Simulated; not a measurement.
# Nudged elastic band run: Cl2FGeH

Input:

```yaml
crystal:
  periodic: [false, false, false]
  atoms:
    - { symbol: Ge, position_ang: [0.182228, 0.0, 0.22789] }
    - { symbol: H, position_ang: [0.184476, 0.0, 1.765997] }
    - { symbol: F, position_ang: [1.845186, 0.0, -0.345242] }
    - { symbol: Cl, position_ang: [-0.763546, 1.775847, -0.581873] }
    - { symbol: Cl, position_ang: [-0.763546, -1.775847, -0.581873] }
basis:
  gaussian: { orbitals: def2-mTZVP }
hamiltonian:
  xc: blyp
  dispersion: d4
neb:
  order_check: false
  images: 9
  f_tol: 0.05
  max_iterations: 10
  final_atoms:
    - { symbol: Ge, position_ang: [-1.08510598, 0.00230888, 0.26534842] }
    - { symbol: H, position_ang: [1.92379666, -0.00537858, 1.69634359] }
    - { symbol: F, position_ang: [1.58317485, 0.00349119, 0.81473321] }
    - { symbol: Cl, position_ang: [-0.8667903, 1.73967799, -1.14855964] }
    - { symbol: Cl, position_ang: [-0.87027723, -1.74009948, -1.14296658] }
  initial_path:
    images:
      - { positions_ang: [[0.182228, 0.0, 0.22789], [0.184476, 0.0, 1.765997], [1.845186, 0.0, -0.345242], [-0.763546, 1.775847, -0.581873], [-0.763546, -1.775847, -0.581873]] }
      - { positions_ang: [[0.14570657, 0.0, 0.18241939], [0.34156717, 0.0, 1.70416719], [1.8387445, 0.0, -0.17682584], [-0.82061012, 1.7829776, -0.61243087], [-0.82061012, -1.7829776, -0.61243087]] }
      - { positions_ang: [[0.10918513, 0.0, 0.13694878], [0.49865834, 0.0, 1.64233737], [1.83230299, 0.0, -0.00840968], [-0.87767423, 1.7901082, -0.64298874], [-0.87767423, -1.7901082, -0.64298874]] }
      - { positions_ang: [[0.0726637, 0.0, 0.09147817], [0.65574951, 0.0, 1.58050756], [1.82586149, 0.0, 0.16000648], [-0.93473835, 1.7972388, -0.6735466], [-0.93473835, -1.7972388, -0.6735466]] }
      - { positions_ang: [[0.03614227, 0.0, 0.04600755], [0.81284068, 0.0, 1.51867774], [1.81941999, 0.0, 0.32842265], [-0.99180247, 1.8043694, -0.70410447], [-0.99180247, -1.8043694, -0.70410447]] }
      - { positions_ang: [[-0.00037917, 0.0, 0.00053694], [0.96993186, 0.0, 1.45684793], [1.81297849, 0.0, 0.49683881], [-1.04886659, 1.8115, -0.73466234], [-1.04886659, -1.8115, -0.73466234]] }
      - { positions_ang: [[-0.21732453, 0.00046178, 0.05349924], [1.16070482, -0.00107572, 1.50474706], [1.76701776, 0.00069824, 0.56041769], [-1.01245133, 1.7971356, -0.8174418], [-1.01314871, -1.7972199, -0.81632319]] }
      - { positions_ang: [[-0.43426989, 0.00092355, 0.10646153], [1.35147778, -0.00215143, 1.55264619], [1.72105703, 0.00139648, 0.62399657], [-0.97603607, 1.7827712, -0.90022126], [-0.97743084, -1.78293979, -0.89798403]] }
      - { positions_ang: [[-0.65121526, 0.00138533, 0.15942383], [1.54225074, -0.00322715, 1.60054532], [1.6750963, 0.00209471, 0.68757545], [-0.93962082, 1.76840679, -0.98300072], [-0.94171297, -1.76865969, -0.97964488]] }
      - { positions_ang: [[-0.86816062, 0.00184711, 0.21238613], [1.7330237, -0.00430286, 1.64844446], [1.62913558, 0.00279295, 0.75115433], [-0.90320556, 1.75404239, -1.06578018], [-0.9059951, -1.75437959, -1.06130573]] }
      - { positions_ang: [[-1.08510598, 0.00230888, 0.26534842], [1.92379666, -0.00537858, 1.69634359], [1.58317485, 0.00349119, 0.81473321], [-0.8667903, 1.73967799, -1.14855964], [-0.87027723, -1.74009948, -1.14296658]] }
```

Run as:

```bash
$ dft run input.yaml --threads 4 --pin off --max-ram 5120MiB --backend cpu --events-out ev --progress --plain --runs-dir out
```

Output, in part (warnings, iteration lines, the closing report on the highest movable image, with atoms numbered from 0):

```
NEB end point (image 0): max|allowed force component| = 1.096e-2 eV/Å (the criterion of neb.relax_end_points is 1.000e-2)
NEB end point (image 10): max|allowed force component| = 2.620e-2 eV/Å (the criterion of neb.relax_end_points is 1.000e-2)
NEB iter   1: max|band force component| = 3.402e0 eV/Å  barrier→ = 2.9717 eV  barrier← = 2.3811 eV  Δτ_max = 0.1949 Å  (309 SCF iters)
NEB iter   2: max|band force component| = 1.840e0 eV/Å  barrier→ = 2.3319 eV  barrier← = 1.7413 eV  Δτ_max = 0.1941 Å  (282 SCF iters)
NEB iter   3: max|band force component| = 1.050e0 eV/Å  barrier→ = 2.0764 eV  barrier← = 1.4857 eV  Δτ_max = 0.1040 Å  (260 SCF iters)
NEB iter   4: max|band force component| = 6.570e-1 eV/Å  barrier→ = 1.9310 eV  barrier← = 1.3404 eV  Δτ_max = 0.0731 Å  (252 SCF iters)
NEB iter   5: max|band force component| = 9.476e-1 eV/Å  barrier→ = 1.9282 eV  barrier← = 1.3375 eV  CI = image 4  Δτ_max = 0.0949 Å  (248 SCF iters)
NEB iter   6: max|band force component| = 2.948e-1 eV/Å  barrier→ = 2.0441 eV  barrier← = 1.4534 eV  CI = image 4  Δτ_max = 0.0303 Å  (264 SCF iters)
NEB iter   7: max|band force component| = 1.452e-1 eV/Å  barrier→ = 2.0390 eV  barrier← = 1.4483 eV  CI = image 4  Δτ_max = 0.0110 Å  (242 SCF iters)
NEB iter   8: max|band force component| = 3.845e-2 eV/Å  barrier→ = 2.0386 eV  barrier← = 1.4479 eV  CI = image 4  Δτ_max = 0.0000 Å  (502 SCF iters)
Total energy: -84301.01442288 eV, -3098.0051387608 hartree
Atom 0 at    -0.276733     0.000001     0.362985 Å, force    -0.006274     0.000000    -0.005950 eV/Å
Atom 1 at     0.978925     0.000035     1.435215 Å, force    -0.022928    -0.000060    -0.007683 eV/Å
Atom 2 at     1.759957    -0.000043     0.278107 Å, force     0.030675     0.000082    -0.002828 eV/Å
Atom 3 at    -0.888713     1.759563    -0.795686 Å, force    -0.000706    -0.010817     0.008218 eV/Å
Atom 4 at    -0.888637    -1.759557    -0.795723 Å, force    -0.000768     0.010794     0.008243 eV/Å
Dipole moment:    -0.216126     0.000007     0.425604 e Å
```

The forces met the threshold. Another band between the same ends (9 images) ends at a top of the same energy, where a vibrational analysis finds 1 clearly imaginary mode. The orbitals stay closed-shell, which can raise the energy where a bond breaks towards radicals; this wasn't checked here.

Final band (atoms are numbered from 1 in the order of the input):

```csv
image,path coordinate (Å),energy (kJ/mol),Ge1–H2 (Å),Ge1–F3 (Å),H2–F3 (Å)
0,0.00,0.0,1.54,1.76,2.69
1,0.32,13.4,1.54,1.76,2.42
2,0.64,63.0,1.54,1.78,2.08
3,0.95,146.0,1.56,1.88,1.73
4,1.27,196.7,1.65,2.04,1.40
5,1.53,155.2,1.80,2.16,1.12
6,1.79,96.8,2.07,2.37,0.97
7,2.05,75.1,2.40,2.53,0.95
8,2.31,64.2,2.72,2.59,0.94
9,2.57,58.4,3.03,2.63,0.95
10,2.83,57.0,3.33,2.72,0.95
```

Time of the run: 60 s on 4 threads of Arm Neoverse V2 (shared host), peak memory 0.15 GiB.
